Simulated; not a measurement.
`FCC=[Se]` → 2 C• + F• + 3 H• + Se•  (atomization)

Calculated with an electronic-structure code (gas phase, PBE0-D4/def2-TZVP geometries, no zero-point term in ΔE). CCSD(T)/CBS adds triple-zeta CCSD(T) − MP2 to the extrapolated MP2 energy (def2 sets, frozen cores). This one scheme is used for every species, atoms too. DFT in def2-TZVPP. Open shells (•) are unrestricted, without spin–orbit coupling. Spin–orbit coupling would lower the free atoms: a little for C, F; clearly for Se. Bonds to Se are less sure, by a few kJ/mol each and by 10 to 20 or more in all where they break to atoms, as the def2 sets lack core-valence functions. Scalar relativity is left out up to krypton. One conformer a species, not always the lowest.

CCSD(T)/CBS gives +26.51 eV.

(1) Another level gave +27.46 eV. Which?
A. r2SCAN-D4/def2-TZVPP
B. PBE-D4/def2-TZVPP
C. PBE-QIDH/def2-TZVPP
D. CAM-B3LYP-D4/def2-TZVPP

Largest T1 diagnostic among the species: 0.014.

## Answers

(1) B. PBE-D4 27.46, CAM-B3LYP-D4 26.45, r2SCAN-D4 26.59, PBE-QIDH 26.29 eV.

At CCSD(T), def2-SVP lies −1.46 eV from the extrapolated value and def2-TZVPP −0.76 eV: correlation converges slowly with the basis, and small sets miss more of it in the bonded molecule than in its fragments. From BLYP to BHLYP (50 % exact exchange), in def2-TZVPP and without D4, ΔE moves by −1.23 eV: exact exchange takes away binding that semilocal exchange gives to molecules.

For atomizations the MP2-based limit and the directly extrapolated one differ by several kJ/mol either way, and by 10 to 25 for some Ge, Se and Sn compounds, so smaller differences from it don't rank the levels.

Wall times of runs on species here (7 atoms): PBE-D4/def2-TZVPP single point, 2.7 s; CAM-B3LYP-D4/def2-TZVPP single point, 3.7 s; B3LYP-D4/def2-TZVPP single point, 4.2 s; r2SCAN-D4/def2-TZVPP single point, 6 s; PBE0-D4/def2-TZVP relaxation, 22 s; PBE0-D4/def2-TZVP vibrational analysis, 1.8 min. They ran on 2 threads of Arm Neoverse V1. The hosts were shared with other jobs. The program was a development build.
